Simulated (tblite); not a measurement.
Species: C6H7FO2.
Numbering: `[CH3:1][C@@H:2]1[C:3](=[O:4])[CH2:5][C:6](=[O:7])[C@@H:8]1[F:9]` (hydrogens: H10, H11, H12 on C1; H13 on C2; H14, H15 on C5; H16 on C8)

Computed with GFN2-xTB (tblite), gas phase: Langevin dynamics at 200 K from the optimised GFN2-xTB geometry, time step 0.5 fs, friction 0.01 fs⁻¹, 2000 steps. The instantaneous temperature is 2·E(kin)/(3Nk) with all 3N coordinates.

```json
{"t (fs)": "0", "T (K)": "163", "E(pot) above start (eV)": "0.000", "C1–C2 (Å)": "1.525", "C2–C3 (Å)": "1.528", "C3=O4 (Å)": "1.196", "C3–C5 (Å)": "1.518", "C5–C6 (Å)": "1.503", "C1–H10 (Å)": "1.087"}
{"t (fs)": "25", "T (K)": "91", "E(pot) above start (eV)": "0.202", "C1–C2 (Å)": "1.541", "C2–C3 (Å)": "1.542", "C3=O4 (Å)": "1.204", "C3–C5 (Å)": "1.505", "C5–C6 (Å)": "1.491", "C1–H10 (Å)": "1.081"}
{"t (fs)": "50", "T (K)": "122", "E(pot) above start (eV)": "0.266", "C1–C2 (Å)": "1.523", "C2–C3 (Å)": "1.541", "C3=O4 (Å)": "1.196", "C3–C5 (Å)": "1.522", "C5–C6 (Å)": "1.478", "C1–H10 (Å)": "1.103"}
{"t (fs)": "75", "T (K)": "134", "E(pot) above start (eV)": "0.273", "C1–C2 (Å)": "1.509", "C2–C3 (Å)": "1.564", "C3=O4 (Å)": "1.222", "C3–C5 (Å)": "1.519", "C5–C6 (Å)": "1.468", "C1–H10 (Å)": "1.095"}
{"t (fs)": "100", "T (K)": "125", "E(pot) above start (eV)": "0.306", "C1–C2 (Å)": "1.530", "C2–C3 (Å)": "1.551", "C3=O4 (Å)": "1.196", "C3–C5 (Å)": "1.508", "C5–C6 (Å)": "1.504", "C1–H10 (Å)": "1.103"}
{"t (fs)": "125", "T (K)": "149", "E(pot) above start (eV)": "0.214", "C1–C2 (Å)": "1.533", "C2–C3 (Å)": "1.554", "C3=O4 (Å)": "1.197", "C3–C5 (Å)": "1.507", "C5–C6 (Å)": "1.497", "C1–H10 (Å)": "1.056"}
{"t (fs)": "150", "T (K)": "139", "E(pot) above start (eV)": "0.222", "C1–C2 (Å)": "1.516", "C2–C3 (Å)": "1.503", "C3=O4 (Å)": "1.216", "C3–C5 (Å)": "1.555", "C5–C6 (Å)": "1.498", "C1–H10 (Å)": "1.118"}
{"t (fs)": "175", "T (K)": "139", "E(pot) above start (eV)": "0.251", "C1–C2 (Å)": "1.498", "C2–C3 (Å)": "1.555", "C3=O4 (Å)": "1.186", "C3–C5 (Å)": "1.528", "C5–C6 (Å)": "1.547", "C1–H10 (Å)": "1.091"}
{"t (fs)": "200", "T (K)": "153", "E(pot) above start (eV)": "0.261", "C1–C2 (Å)": "1.539", "C2–C3 (Å)": "1.532", "C3=O4 (Å)": "1.201", "C3–C5 (Å)": "1.469", "C5–C6 (Å)": "1.501", "C1–H10 (Å)": "1.058"}
{"t (fs)": "225", "T (K)": "149", "E(pot) above start (eV)": "0.365", "C1–C2 (Å)": "1.579", "C2–C3 (Å)": "1.532", "C3=O4 (Å)": "1.224", "C3–C5 (Å)": "1.506", "C5–C6 (Å)": "1.468", "C1–H10 (Å)": "1.104"}
{"t (fs)": "250", "T (K)": "172", "E(pot) above start (eV)": "0.283", "C1–C2 (Å)": "1.547", "C2–C3 (Å)": "1.494", "C3=O4 (Å)": "1.177", "C3–C5 (Å)": "1.541", "C5–C6 (Å)": "1.510", "C1–H10 (Å)": "1.098"}
{"t (fs)": "275", "T (K)": "145", "E(pot) above start (eV)": "0.315", "C1–C2 (Å)": "1.530", "C2–C3 (Å)": "1.505", "C3=O4 (Å)": "1.187", "C3–C5 (Å)": "1.546", "C5–C6 (Å)": "1.482", "C1–H10 (Å)": "1.086"}
{"t (fs)": "300", "T (K)": "214", "E(pot) above start (eV)": "0.294", "C1–C2 (Å)": "1.485", "C2–C3 (Å)": "1.507", "C3=O4 (Å)": "1.220", "C3–C5 (Å)": "1.547", "C5–C6 (Å)": "1.469", "C1–H10 (Å)": "1.060"}
{"t (fs)": "325", "T (K)": "173", "E(pot) above start (eV)": "0.312", "C1–C2 (Å)": "1.472", "C2–C3 (Å)": "1.517", "C3=O4 (Å)": "1.184", "C3–C5 (Å)": "1.515", "C5–C6 (Å)": "1.520", "C1–H10 (Å)": "1.092"}
{"t (fs)": "350", "T (K)": "196", "E(pot) above start (eV)": "0.375", "C1–C2 (Å)": "1.522", "C2–C3 (Å)": "1.540", "C3=O4 (Å)": "1.207", "C3–C5 (Å)": "1.488", "C5–C6 (Å)": "1.503", "C1–H10 (Å)": "1.097"}
{"t (fs)": "375", "T (K)": "202", "E(pot) above start (eV)": "0.399", "C1–C2 (Å)": "1.510", "C2–C3 (Å)": "1.523", "C3=O4 (Å)": "1.202", "C3–C5 (Å)": "1.488", "C5–C6 (Å)": "1.526", "C1–H10 (Å)": "1.103"}
{"t (fs)": "400", "T (K)": "189", "E(pot) above start (eV)": "0.385", "C1–C2 (Å)": "1.547", "C2–C3 (Å)": "1.520", "C3=O4 (Å)": "1.187", "C3–C5 (Å)": "1.519", "C5–C6 (Å)": "1.541", "C1–H10 (Å)": "1.094"}
{"t (fs)": "425", "T (K)": "134", "E(pot) above start (eV)": "0.382", "C1–C2 (Å)": "1.545", "C2–C3 (Å)": "1.507", "C3=O4 (Å)": "1.209", "C3–C5 (Å)": "1.542", "C5–C6 (Å)": "1.469", "C1–H10 (Å)": "1.098"}
{"t (fs)": "450", "T (K)": "111", "E(pot) above start (eV)": "0.410", "C1–C2 (Å)": "1.494", "C2–C3 (Å)": "1.546", "C3=O4 (Å)": "1.191", "C3–C5 (Å)": "1.539", "C5–C6 (Å)": "1.487", "C1–H10 (Å)": "1.074"}
{"t (fs)": "475", "T (K)": "179", "E(pot) above start (eV)": "0.322", "C1–C2 (Å)": "1.533", "C2–C3 (Å)": "1.529", "C3=O4 (Å)": "1.185", "C3–C5 (Å)": "1.517", "C5–C6 (Å)": "1.542", "C1–H10 (Å)": "1.095"}
{"t (fs)": "500", "T (K)": "238", "E(pot) above start (eV)": "0.353", "C1–C2 (Å)": "1.519", "C2–C3 (Å)": "1.565", "C3=O4 (Å)": "1.215", "C3–C5 (Å)": "1.475", "C5–C6 (Å)": "1.517", "C1–H10 (Å)": "1.130"}
{"t (fs)": "525", "T (K)": "217", "E(pot) above start (eV)": "0.370", "C1–C2 (Å)": "1.497", "C2–C3 (Å)": "1.567", "C3=O4 (Å)": "1.194", "C3–C5 (Å)": "1.522", "C5–C6 (Å)": "1.504", "C1–H10 (Å)": "1.105"}
{"t (fs)": "550", "T (K)": "188", "E(pot) above start (eV)": "0.533", "C1–C2 (Å)": "1.485", "C2–C3 (Å)": "1.506", "C3=O4 (Å)": "1.193", "C3–C5 (Å)": "1.568", "C5–C6 (Å)": "1.478", "C1–H10 (Å)": "1.050"}
{"t (fs)": "575", "T (K)": "190", "E(pot) above start (eV)": "0.414", "C1–C2 (Å)": "1.552", "C2–C3 (Å)": "1.539", "C3=O4 (Å)": "1.198", "C3–C5 (Å)": "1.536", "C5–C6 (Å)": "1.466", "C1–H10 (Å)": "1.063"}
{"t (fs)": "600", "T (K)": "193", "E(pot) above start (eV)": "0.428", "C1–C2 (Å)": "1.526", "C2–C3 (Å)": "1.521", "C3=O4 (Å)": "1.196", "C3–C5 (Å)": "1.458", "C5–C6 (Å)": "1.498", "C1–H10 (Å)": "1.142"}
{"t (fs)": "625", "T (K)": "249", "E(pot) above start (eV)": "0.313", "C1–C2 (Å)": "1.493", "C2–C3 (Å)": "1.550", "C3=O4 (Å)": "1.190", "C3–C5 (Å)": "1.526", "C5–C6 (Å)": "1.546", "C1–H10 (Å)": "1.083"}
{"t (fs)": "650", "T (K)": "174", "E(pot) above start (eV)": "0.335", "C1–C2 (Å)": "1.501", "C2–C3 (Å)": "1.533", "C3=O4 (Å)": "1.218", "C3–C5 (Å)": "1.564", "C5–C6 (Å)": "1.564", "C1–H10 (Å)": "1.073"}
{"t (fs)": "675", "T (K)": "210", "E(pot) above start (eV)": "0.307", "C1–C2 (Å)": "1.513", "C2–C3 (Å)": "1.508", "C3=O4 (Å)": "1.182", "C3–C5 (Å)": "1.492", "C5–C6 (Å)": "1.527", "C1–H10 (Å)": "1.096"}
{"t (fs)": "700", "T (K)": "160", "E(pot) above start (eV)": "0.477", "C1–C2 (Å)": "1.562", "C2–C3 (Å)": "1.551", "C3=O4 (Å)": "1.184", "C3–C5 (Å)": "1.555", "C5–C6 (Å)": "1.561", "C1–H10 (Å)": "1.102"}
{"t (fs)": "725", "T (K)": "235", "E(pot) above start (eV)": "0.352", "C1–C2 (Å)": "1.545", "C2–C3 (Å)": "1.481", "C3=O4 (Å)": "1.213", "C3–C5 (Å)": "1.528", "C5–C6 (Å)": "1.516", "C1–H10 (Å)": "1.087"}
{"t (fs)": "750", "T (K)": "209", "E(pot) above start (eV)": "0.381", "C1–C2 (Å)": "1.548", "C2–C3 (Å)": "1.522", "C3=O4 (Å)": "1.184", "C3–C5 (Å)": "1.514", "C5–C6 (Å)": "1.494", "C1–H10 (Å)": "1.106"}
{"t (fs)": "775", "T (K)": "200", "E(pot) above start (eV)": "0.438", "C1–C2 (Å)": "1.529", "C2–C3 (Å)": "1.531", "C3=O4 (Å)": "1.194", "C3–C5 (Å)": "1.488", "C5–C6 (Å)": "1.479", "C1–H10 (Å)": "1.062"}
{"t (fs)": "800", "T (K)": "261", "E(pot) above start (eV)": "0.378", "C1–C2 (Å)": "1.515", "C2–C3 (Å)": "1.535", "C3=O4 (Å)": "1.218", "C3–C5 (Å)": "1.525", "C5–C6 (Å)": "1.458", "C1–H10 (Å)": "1.083"}
{"t (fs)": "825", "T (K)": "175", "E(pot) above start (eV)": "0.435", "C1–C2 (Å)": "1.550", "C2–C3 (Å)": "1.550", "C3=O4 (Å)": "1.194", "C3–C5 (Å)": "1.531", "C5–C6 (Å)": "1.568", "C1–H10 (Å)": "1.115"}
{"t (fs)": "850", "T (K)": "179", "E(pot) above start (eV)": "0.415", "C1–C2 (Å)": "1.547", "C2–C3 (Å)": "1.509", "C3=O4 (Å)": "1.179", "C3–C5 (Å)": "1.536", "C5–C6 (Å)": "1.481", "C1–H10 (Å)": "1.077"}
{"t (fs)": "875", "T (K)": "156", "E(pot) above start (eV)": "0.351", "C1–C2 (Å)": "1.522", "C2–C3 (Å)": "1.589", "C3=O4 (Å)": "1.217", "C3–C5 (Å)": "1.543", "C5–C6 (Å)": "1.487", "C1–H10 (Å)": "1.059"}
{"t (fs)": "900", "T (K)": "214", "E(pot) above start (eV)": "0.322", "C1–C2 (Å)": "1.526", "C2–C3 (Å)": "1.528", "C3=O4 (Å)": "1.178", "C3–C5 (Å)": "1.552", "C5–C6 (Å)": "1.497", "C1–H10 (Å)": "1.108"}
{"t (fs)": "925", "T (K)": "239", "E(pot) above start (eV)": "0.316", "C1–C2 (Å)": "1.525", "C2–C3 (Å)": "1.544", "C3=O4 (Å)": "1.199", "C3–C5 (Å)": "1.531", "C5–C6 (Å)": "1.495", "C1–H10 (Å)": "1.134"}
{"t (fs)": "950", "T (K)": "275", "E(pot) above start (eV)": "0.295", "C1–C2 (Å)": "1.502", "C2–C3 (Å)": "1.554", "C3=O4 (Å)": "1.221", "C3–C5 (Å)": "1.501", "C5–C6 (Å)": "1.486", "C1–H10 (Å)": "1.102"}
{"t (fs)": "975", "T (K)": "205", "E(pot) above start (eV)": "0.273", "C1–C2 (Å)": "1.518", "C2–C3 (Å)": "1.531", "C3=O4 (Å)": "1.182", "C3–C5 (Å)": "1.532", "C5–C6 (Å)": "1.503", "C1–H10 (Å)": "1.049"}
{"t (fs)": "1000", "T (K)": "169", "E(pot) above start (eV)": "0.223", "C1–C2 (Å)": "1.520", "C2–C3 (Å)": "1.569", "C3=O4 (Å)": "1.206", "C3–C5 (Å)": "1.521", "C5–C6 (Å)": "1.494", "C1–H10 (Å)": "1.084"}
```

**Question.** From 500 fs on, how do temperature and potential energy compare with equipartition?

**Answer.** The mean temperature of these 21 frames is 206 K against the target 200 K, and the mean potential energy 0.37 eV against 42 × kT/2 = 0.36 eV for 42 classical harmonic modes. For 16 atoms in a canonical ensemble the temperature itself scatters by T·√(2/(3N)) = 41 K; here its standard deviation is 33 K. The whole run lasts only 10 friction times of 100 fs, so these averages carry a wide statistical error.

**Question.** What are the kinetic and total energies of the listed frame with the highest potential energy?

**Answer.** The one at 550 fs, 0.533 eV above the start. Its kinetic energy is 3NkT/2 = 0.389 eV at 188 K, so the sum is 0.92 eV; over the listed frames the sum runs from 0.34 to 0.92 eV, since the thermostat adds and removes energy.

**Question.** How much do the listed bonds fluctuate from 500 fs on?

**Answer.** 
```json
{"bond": "C1–C2", "at the start (Å)": "1.525", "mean (Å)": "1.524", "standard deviation (Å)": "0.021"}
{"bond": "C2–C3", "at the start (Å)": "1.528", "mean (Å)": "1.537", "standard deviation (Å)": "0.025"}
{"bond": "C3=O4", "at the start (Å)": "1.196", "mean (Å)": "1.198", "standard deviation (Å)": "0.014"}
{"bond": "C3–C5", "at the start (Å)": "1.518", "mean (Å)": "1.524", "standard deviation (Å)": "0.027"}
{"bond": "C5–C6", "at the start (Å)": "1.503", "mean (Å)": "1.506", "standard deviation (Å)": "0.031"}
{"bond": "C1–H10", "at the start (Å)": "1.087", "mean (Å)": "1.091", "standard deviation (Å)": "0.026"}
```

The motion is classical and holds no zero-point motion.

The cost below is that of the whole dynamics run. On an Arm Neoverse V2 with one thread, no GPU (shared host), this took 9.6 s and 0.19 GiB of memory at its peak.
